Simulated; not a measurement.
Born–Oppenheimer molecular dynamics of BrFH₃NSi (7 atoms, charge 0, multiplicity 1). It starts at the highest image of a converged band. Of that band: Neighbouring images differ by up to 1.7 eV, so the band resolves the path poorly. A vibrational analysis at the climbing image gives one clearly imaginary mode, 1336i cm⁻¹: a first-order saddle point.

Level of theory: UKS PBE-D4/def2-SVP.

```
ensemble                      : NVE (velocity Verlet)
time step                     : 0.5 fs
steps asked                   : 200
starting velocities drawn for : 100 K
seed                          : 9685
```

First frame:

```xyz
7
Properties=species:S:1:pos:R:3
N -0.013 0.905 -0.126
Si 0.440 -0.910 0.134
F -0.109 -1.071 1.682
Br -0.941 -2.162 -1.179
H -0.491 1.487 0.582
H -0.184 1.253 -1.080
H 1.359 0.431 -0.060
```

How far do the bonds stretch over the last three quarters of this one trajectory? (Pairs bonded in most of those frames.)


| bond | mean (Å) | spread (Å) | shortest | longest |
| --- | --- | --- | --- | --- |
| N1–H5 | 1.037 | 0.038 | 0.96 | 1.12 |
| N1–H6 | 1.035 | 0.037 | 0.96 | 1.13 |
| N1–H7 | 1.049 | 0.075 | 0.92 | 1.17 |
| Si2–F3 | 1.669 | 0.032 | 1.61 | 1.71 |
| Si2–Br4 | 2.370 | 0.135 | 2.09 | 2.52 |

Mean temperature of the second half: 923 K. The conserved energy stayed within 0.92 meV per atom of its start (net change -0.014 meV per atom), so the integration is sound. The kinetic energy rose, since the run started high on the potential surface and went downhill. It ends in pieces (BrFSi + H3N), so much of that is their flight and rotation, not heat. A run of 0.1 ps of so small a system gives no equilibrium averages. The orbitals stay closed-shell, which can raise the energy where a bond breaks towards radicals; this wasn't checked here.

Run time: 4.8 min on 2 threads of Intel(R) Xeon(R) Platinum 8488C (Sapphire Rapids) (shared host), peak memory 0.17 GiB.
